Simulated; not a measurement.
The numbers below are computed, except where a source is named.
All-electron atom: Pd3+ in [Kr] 4d7.

Code: a radial shooting solver on a logarithmic mesh with Libxc functionals. Model: Dirac Kohn-Sham, PBEsol, spin-unpolarised, spherical densities, finite nucleus; open shells fill j = l - 1/2 first; Fermi nuclear charge, rms radius 4.5318 fm.

Energy parts (eV):
part                       energy
total                 -137201.068
kinetic                143297.285
electron-nucleus      -330905.628
Hartree                 54227.570
exchange-correlation    -3820.296

Orbitals (lengths in bohr, moments of r in powers of bohr; <r^-3> diverges for s and p1/2):
\begin{tabular}{lrrrrr}
orbital & occ. & eigenvalue (eV) & <r^-3> & <r> & <1/r> \\ \hline
1s1/2 & 2 & -24179.23 & - & 0.03186 & 48.22 \\
2s1/2 & 2 & -3565.265 & - & 0.1380 & 11.08 \\
2p1/2 & 2 & -3310.613 & - & 0.1172 & 11.06 \\
2p3/2 & 4 & -3151.361 & 3250 & 0.1221 & 10.42 \\
3s1/2 & 2 & -676.5554 & - & 0.3793 & 3.861 \\
3p1/2 & 2 & -576.0475 & - & 0.3713 & 3.766 \\
3p3/2 & 4 & -548.2782 & 575.8 & 0.3822 & 3.611 \\
3d3/2 & 4 & -370.1577 & 87.73 & 0.3556 & 3.444 \\
3d5/2 & 6 & -364.6172 & 82.81 & 0.3591 & 3.404 \\
4s1/2 & 2 & -125.8128 & - & 0.9381 & 1.475 \\
4p1/2 & 2 & -94.4194 & - & 1.004 & 1.358 \\
4p3/2 & 4 & -89.8128 & 95.58 & 1.033 & 1.311 \\
4d3/2 & 4 & -41.8999 & 9.371 & 1.298 & 1.023 \\
4d5/2 & 3 & -41.3230 & 8.776 & 1.311 & 1.011 \\
5s1/2 & 0 & -30.4307 & - & 2.385 & 0.5448 \\
5p1/2 & 0 & -23.3925 & - & 2.742 & 0.4702 \\
5p3/2 & 0 & -22.7952 & 12.50 & 2.806 & 0.4583 \\
\end{tabular}

The highest occupied level is 4d5/2 at -41.323 eV. For comparison, the ionisation energy in NIST's Atomic Spectra Database is 46 eV (theoretical). In exact Kohn-Sham theory the highest level is minus the ionisation energy, but local and semilocal functionals leave it too shallow, through self-interaction and a potential that decays too fast; potentials with the right tail come closer. The electron density at the nucleus is 1.326e+05 e/bohr^3. Summed over all electrons, <r^2> = 26.23 bohr^2, which gives a Langevin (diamagnetic) susceptibility term of -20.8 x 10^-6 cm^3/mol. The density falls to 0.001 e/bohr^3 at r = 3.12 bohr.

Beside tabulated values, note that spin-unpolarised runs miss the spin-polarisation part of the exchange energy of open shells.

The run behind this took 0.16 s (wall time) on one thread (processor not recorded).
